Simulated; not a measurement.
Values are calculated unless marked as measured or tabulated.
Q: Level of theory: scalar-relativistic Kohn-Sham, LDA (Slater exchange, Perdew-Wang correlation), spin-unpolarised, spherical densities, finite nucleus; Fermi nuclear charge, rms radius of each element as measured or else 0.836 A^(1/3) + 0.57 fm (a radial shooting solver on a logarithmic mesh with Libxc functionals). Response by self-consistent Sternheimer equations with the Hartree and adiabatic LDA kernel, the relativistic mass of each level held fixed and spin-orbit coupling left out. For heavy and open-shell atoms this level of theory can miss by tens of per cent. Rank Br, Ta, Co2+, Ac, Cl3+ (NIST ground configurations) by static dipole polarisability, largest first.

A: Ac 185.6, Ta 77.96, Br 22.28, Cl3+ 4.308, Co2+ 3.848 bohr^3.

Time and hardware: 5 timed runs behind this needed 0.5 to 2.6 s of wall time each (median 0.85 s), on one thread (processor not recorded).
